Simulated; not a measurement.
Th XV, 76 electrons, occupied as [Xe] 4f14 5d8.

All-electron calculation, scalar-relativistic Kohn-Sham, r2SCAN, spin-polarised, spherical densities, finite nucleus; open shells are filled with parallel spins first (spin-orbit coupling, left out, can overturn this in heavy ions); meta-GGA in the generalised Kohn-Sham scheme; Fermi nuclear charge, rms radius 5.7848 fm. Program: a radial shooting solver on a logarithmic mesh with Libxc functionals.

Energy parts (hartree):
total: -26380.4116
kinetic: 30725.7007
electron-nucleus: -65858.0796
Hartree: 9197.6766
exchange-correlation: -445.7092

Orbitals (lengths in bohr, moments of r in powers of bohr; r(max) is where P^2 peaks):
orbital  occ.  eigenvalue (hartree)       <r^4>    r(max)
1s down     1             -4052.406   2.204e-07  0.008451
1s up       1             -4052.406   2.204e-07  0.008451
2s up       1             -759.7735  0.00003048   0.04994
2s down     1             -759.7500  0.00003048   0.04994
2p up       3             -637.5085  0.00002717   0.04242
2p down     3             -637.4890  0.00002717   0.04242
3s up       1             -197.2834    0.001075    0.1411
3s down     1             -197.2788    0.001075    0.1411
3p up       3             -163.0116    0.001263    0.1433
3p down     3             -163.0053    0.001263    0.1433
3d up       5             -132.1249   0.0009752    0.1172
3d down     5             -132.1097   0.0009752    0.1172
4s up       1             -56.15953     0.02192    0.3147
4s down     1             -56.14240     0.02193    0.3148
4p up       3             -44.89578     0.03005    0.3350
4p down     3             -44.88214     0.03004    0.3351
4d up       5             -33.13420     0.03811    0.3385
4d down     5             -33.11679     0.03804    0.3386
4f up       7             -20.56798     0.04545    0.2963
4f down     7             -20.54696     0.04517    0.2963
5s up       1             -18.66509      0.3918    0.6576
5s down     1             -18.57205      0.3896    0.6561
5p up       3             -15.14875      0.6022    0.7254
5p down     3             -15.04084      0.6008    0.7242
5d up       5             -11.22166       1.043    0.8119
5d down     3             -11.10868       1.049    0.8113
6s up       0              -8.48435       4.777     1.282
6s down     0              -8.41700       4.873     1.288
6p up       0              -7.21287       7.495     1.439
6p down     0              -7.16474       7.659     1.447

The highest occupied level is 5d down at -302.28 eV. Spin moment in Bohr magnetons: 2. For comparison, the ionisation energy in NIST's Atomic Spectra Database is 310 eV (theoretical). In exact Kohn-Sham theory the highest level is minus the ionisation energy, but local and semilocal functionals leave it too shallow, through self-interaction and a potential that decays too fast; potentials with the right tail come closer. Summed over all electrons, <r^2> = 17.22 bohr^2, which gives a Langevin (diamagnetic) susceptibility term of -13.6 x 10^-6 cm^3/mol. The spin density at the nucleus is -35.70 e/bohr^3 (1s -0.48, 2s -12.69, 3s 3.44, 4s 20.59, 5s -46.56). The electron density at the nucleus is 5.724e+06 e/bohr^3 (large components only). The density falls to 0.001 e/bohr^3 at r = 2.03 bohr.

The calculation behind this needed 0.18 s of wall time on one thread (processor not recorded).
